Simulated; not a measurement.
Results of a calculation; reference values are marked as such.
Pa4+, 87 electrons, occupied as [Rn] 5f1.

Code: a radial shooting solver on a logarithmic mesh with Libxc functionals. Model: Dirac Kohn-Sham, BLYP, spin-unpolarised, spherical densities, point nucleus; open shells are shared between the two j in proportion to 2j + 1.

Energy parts (hartree):
part                       energy
total                 -27300.8380
kinetic                33310.8511
electron-nucleus      -70223.5666
Hartree                10081.1115
exchange-correlation    -469.2340

Orbitals (lengths in bohr, moments of r in powers of bohr; r(max) is where P^2 peaks; r(90%) holds 90 % of the orbital's charge):
orbital      occ.  eigenvalue (hartree)  r(90%)   <1/r>      <r^2>    r(max)
1s1/2           2             -4146.827  0.0256   120.7  0.0002695  0.008271
2s1/2           2             -772.3385  0.0908   30.41   0.003980   0.04933
2p1/2           2             -744.3573  0.0788   30.30   0.002750   0.03531
2p3/2           4             -611.0143  0.0922   22.50   0.003918   0.04413
3s1/2           2             -195.2288   0.221   11.07    0.02575    0.1392
3p1/2           2             -182.5553   0.213   10.96    0.02317    0.1289
3p3/2           4             -151.9214   0.238   8.902    0.02931    0.1465
3d3/2           4             -131.8422   0.213   8.806    0.02203    0.1128
3d5/2           6             -125.5948   0.220   8.386    0.02367    0.1174
4s1/2           2             -50.39011   0.467   4.740     0.1198    0.3100
4p1/2           2             -44.70855   0.470   4.625     0.1198    0.3062
4p3/2           4             -36.76597   0.521   3.916     0.1477    0.3404
4d3/2           4             -27.71376   0.531   3.735     0.1476    0.3283
4d5/2           6             -26.24973   0.546   3.588     0.1566    0.3382
4f5/2           6             -14.36457   0.559   3.316     0.1518    0.2886
4f7/2           8             -13.98714   0.567   3.260     0.1563    0.2930
5s1/2           2             -12.16580   0.963   2.093     0.5200    0.6469
5p1/2           2              -9.98255    1.01   1.980     0.5674    0.6667
5p3/2           4              -8.12729    1.12   1.720     0.6997    0.7385
5d3/2           4              -4.93685    1.29   1.497     0.8948    0.8015
5d5/2           6              -4.66183    1.33   1.443     0.9518    0.8252
6s1/2           2              -2.97010    2.09  0.8999      2.440     1.373
6p1/2           2              -2.32069    2.33  0.8063      2.984     1.492
6p3/2           4              -1.98428    2.60  0.7067      3.728     1.668
5f5/2    0.428571              -1.39573    2.17  0.9476      2.270     1.077
5f7/2    0.571429              -1.36451    2.21  0.9284      2.360     1.096

The highest occupied level is 5f7/2 at -37.130 eV. The density falls to 0.001 e/bohr^3 at r = 3.49 bohr. For comparison, the ionisation energy in NIST's Atomic Spectra Database is 44.3 eV (theoretical). In exact Kohn-Sham theory the highest level is minus the ionisation energy, but local and semilocal functionals leave it too shallow, through self-interaction and a potential that decays too fast; potentials with the right tail come closer.

Beside tabulated values, note that spin-unpolarised runs miss the spin-polarisation part of the exchange energy of open shells.

Cost: the run behind this took 0.33 s on one thread (processor not recorded).
